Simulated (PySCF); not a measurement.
Compound: Ni(AsH3)2(CO)2, C2H6As2NiO2 (singlet state).
Structure used (PBE0-D3(BJ)/def2-SVP), in Å, numbered top down from 1:
```xyz
13
C2H6As2NiO2 angstrom
Ni    -0.5682    0.0287   -0.3937
As    -0.4806   -0.0599    1.8924
H      0.2165   -1.1839    2.6430
H     -1.7601   -0.1370    2.7072
H      0.1383    1.0468    2.7316
As     1.6226    0.0090   -1.0464
H      2.5568   -1.1473   -0.7264
H      2.6186    1.0839   -0.6406
H      1.9767    0.0561   -2.5218
C     -1.3041    1.5522   -0.9031
O     -1.8093    2.5122   -1.2724
C     -1.3329   -1.4417   -1.0071
O     -1.8438   -2.3712   -1.4407
```

The closed-shell ground state was solved at several levels (PySCF, density fitting, gas phase). The calculation is non-relativistic and has no spin–orbit coupling, an omission that weighs most on arsenic.

```json
{"level": "B3LYP/def2-SVPD", "basis functions": "244", "HOMO (eV)": "-6.34", "LUMO (eV)": "-1.19", "gap (eV)": "5.15", "dipole (D)": "3.29"}
{"level": "B3LYP/pcSseg-1 (pcSseg-2 on Ni)", "basis functions": "253", "HOMO (eV)": "-6.23", "LUMO (eV)": "-0.96", "gap (eV)": "5.27", "dipole (D)": "3.39"}
{"level": "PBE/pcJ-1 (pcSseg-1 on As, pcSseg-1 on Ni)", "basis functions": "295", "HOMO (eV)": "-5.22", "LUMO (eV)": "-1.64", "gap (eV)": "3.58", "dipole (D)": "3.41"}
{"level": "PBE/pcSseg-1 (pcSseg-2 on Ni)", "basis functions": "253", "HOMO (eV)": "-5.25", "LUMO (eV)": "-1.65", "gap (eV)": "3.60", "dipole (D)": "3.44"}
```

Estimate the row for PBE0/pcSseg-1 (pcSseg-2 on Ni), a basis of 253 functions; the other rows only guide the guess.

HOMO -6.46 eV, LUMO -0.70 eV, gap 5.76 eV, dipole 3.51 D.

Over all these levels, which gives the widest orbital gap and which the narrowest?

PBE0/pcSseg-1 (pcSseg-2 on Ni) (global hybrid, 25 % exact exchange) has the widest, 5.76 eV, and PBE/pcJ-1 (pcSseg-1 on As, pcSseg-1 on Ni) (GGA) the narrowest, 3.58 eV. Functional and basis both differ between the two, so the spread mixes both effects.

In the pcSseg-1 (pcSseg-2 on Ni) basis, how does the gap go with the fixed share of exact exchange?

PBE (0 %) 3.60 eV; B3LYP (20 %) 5.27 eV; PBE0 (25 %) 5.76 eV. Each rise in the share widens the gap here.

How far do the dipole and the HOMO energy spread over the levels?

The dipole runs from 3.29 to 3.51 D (mean 3.41 D) and the HOMO from -6.46 to -5.22 eV.

Timing: 5 timed runs behind this (inputs of 13 atoms) needed 40 s to 2.2 min of wall time each (median 62 s), on one thread of AMD EPYC 9B45. For example: B3LYP/pcSseg-1 Ni:pcSseg-2 NMR shielding, 40 s; TDDFT B3LYP/def2-SVPD, 58 s; PBE0/pcSseg-1 Ni:pcSseg-2 NMR shielding, 62 s; PBE/pcSseg-1 Ni:pcSseg-2 NMR shielding, 2.2 min. The times give a sense of scale, and aren't a controlled comparison. The hosts were shared with other jobs, which can slow a run.
